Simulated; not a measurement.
Consider the hydrogenolysis of a C–C bond: `CC(C)CB(Cl)Cl` + H₂ → `CB(Cl)Cl` + `CCC`.

Program: an electronic-structure code. Geometries: PBE0-D4/def2-TZVP. ΔE: electronic, gas phase. CCSD(T)/CBS adds triple-zeta CCSD(T) − MP2 to the extrapolated MP2 energy (def2 sets, frozen cores). This one scheme is used for every species. DFT in def2-TZVPP. B3LYP here is the variant with VWN-RPA as its local correlation; programs differ in this. One conformer a species, not always the lowest.

`CC(C)CB(Cl)Cl`:

Z-matrix (Å, degrees):
```
C
C 1 1.521
H 1 1.095 2 110.8
H 1 1.093 2 111.5 3 -119.9
H 1 1.093 2 111.1 3 119.6
C 2 1.522 1 110.8 3 -62.2
C 2 1.529 1 110.9 3 61.2
H 2 1.096 1 108.2 3 179.5
H 6 1.093 2 111.2 1 -57.3
H 6 1.093 2 111.7 1 -177.6
H 6 1.095 2 110.6 1 62.3
B 7 1.556 2 118.0 1 169.3
H 7 1.096 2 110.4 1 -63.9
H 7 1.103 2 109.4 1 50.6
Cl 12 1.752 7 120.7 2 154.3
Cl 12 1.752 7 122.0 2 -28.9
```

H₂:

Cartesian coordinates in Å:
```
H -0.121 -0.346 -0.068
H 0.121 0.346 0.068
```

`CB(Cl)Cl`:

Cartesian coordinates in Å:
```
C -0.106 -0.105 0.743
B 0.092 0.065 -0.787
Cl -1.149 0.790 -1.787
Cl 1.585 -0.414 -1.567
H 0.256 0.810 1.229
H -1.155 -0.215 1.018
H 0.478 -0.931 1.150
```

`CCC`:

Cartesian coordinates in Å:
```
C 1.088 0.564 0.386
C -0.397 0.462 0.081
C -0.794 -0.906 -0.446
H 1.687 0.378 -0.510
H 1.386 -0.171 1.139
H 1.355 1.554 0.765
H -0.972 0.685 0.986
H -0.674 1.230 -0.649
H -1.864 -0.962 -0.660
H -0.558 -1.691 0.279
H -0.257 -1.143 -1.370
```

CCSD(T)/CBS gives -13.8 kcal/mol.

Problem. Another level gave -15.4 kcal/mol. Which?
A. revPBE-D4/def2-TZVPP
B. CCSD(T)/def2-TZVPP
C. B3LYP/def2-TZVPP
D. PBE-QIDH/def2-TZVPP

Solution. D. PBE-QIDH -15.4, B3LYP -20.1, revPBE-D4 -12.9, CCSD(T)/def2-TZVPP -14.0 kcal/mol.

Largest T1 diagnostic among the species: 0.011.

In def2-TZVPP, CCSD(T) changes the Hartree–Fock value by +8.5 kcal/mol (the triples alone add +1.6 kcal/mol) and MP2 changes it by +10.0 kcal/mol. The D4 term adds +4.5 kcal/mol with B3LYP and +2.6 kcal/mol with PBE0; it sums over pairs of atoms, weighted by their polarisabilities, and B3LYP, whose exchange is more repulsive, gets the larger term.

CCSD(T)/CBS has its own doubt, a few kJ/mol and more with outer-core shells, so smaller differences from it don't rank the levels.

Wall-clock times of runs on species here (2 to 16 atoms): revPBE-D4/def2-TZVPP single point (4 runs), 0.1 to 3.9 s each on 2 to 4 threads, plus one NVIDIA H100 GPU for one of the runs; PBE0-D4/def2-TZVPP single point (4 runs), 0.05 to 4.8 s each on 2 to 4 threads, plus one NVIDIA H100 GPU for one of the runs; PBE0-D4/def2-TZVP relaxation (4 runs), 0.15 to 51 s each on 2 to 4 threads, plus one NVIDIA H100 GPU for one of the runs; PBE0-D4/def2-TZVP vibrational analysis (4 runs), 0.15 s to 2.6 min each on 2 to 4 threads, plus one NVIDIA H100 GPU for one of the runs. They ran on AMD EPYC 7R13 or Arm Neoverse V1 (where recorded). Some hosts and some GPUs were shared, so the times are rough. The program was a development build.
